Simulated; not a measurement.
CHO2, SMILES `O=C[O+]` (charge 1, multiplicity 3).

Cartesian coordinates (Å):
```xyz
4

O     -1.0292    -0.6375    -0.3230
C      0.0002    -0.0001    -0.0053
O      1.0490    -0.4774     0.4835
H     -0.0200     1.1149    -0.1746
```
Charge +1, spin multiplicity 3.

### Question
Give the CASSCF energy and the corrected energy for the program with frozen-core SC-NEVPT2@CASSCF(2e,2o)/cc-pVTZ // B3LYP-D3(BJ)/def2-TZVP.

### Answer

```
Property                   Result
-------------------  ------------
CASSCF energy        -187.8203 Ha
corrected energy     -188.3349 Ha
```
